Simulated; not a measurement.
Polarisability of the francium ion Fr+, [Rn], at imaginary frequency. All-electron calculation, scalar-relativistic Kohn-Sham, exchange-only LDA, spin-unpolarised, spherical densities, finite nucleus; Fermi nuclear charge, rms radius 5.6951 fm. Program: a radial shooting solver on a logarithmic mesh with Libxc functionals. Response by self-consistent Sternheimer equations with the Hartree and adiabatic exchange-only LDA kernel, the relativistic mass of each level held fixed and spin-orbit coupling left out.

| w (hartree) | alpha1(iw) (bohr^3) | alpha2(iw) (bohr^5) |
|---|---|---|
| 0.00266 | 21.29 | 135.4 |
| 0.0143 | 21.28 | 135.3 |
| 0.0360 | 21.21 | 135.0 |
| 0.0697 | 20.99 | 133.9 |
| 0.118 | 20.44 | 131.2 |
| 0.186 | 19.32 | 125.5 |
| 0.280 | 17.37 | 115.2 |
| 0.413 | 14.50 | 98.83 |
| 0.605 | 10.99 | 77.06 |
| 0.892 | 7.493 | 53.21 |
| 1.35 | 4.612 | 31.89 |
| 2.12 | 2.574 | 16.28 |
| 3.59 | 1.253 | 6.840 |
| 6.94 | 0.4661 | 2.152 |
| 17.5 | 0.1077 | 0.3827 |

Static values: alpha1 = 21.29 bohr^3 (3.155 angstrom^3; uncoupled 36.57), alpha2 = 135.4 bohr^5, alpha3 = 1789 bohr^7. C6 = 222.0, C8 = 7366, triple-dipole C9 = 3361 atomic units. One-pole (London) frequency 4 C6 / (3 alpha1^2) = 0.653 hartree, against 0.599 for minus the highest occupied eigenvalue.

Time and hardware: the run behind this took 1.9 s of wall time on one thread (processor not recorded).
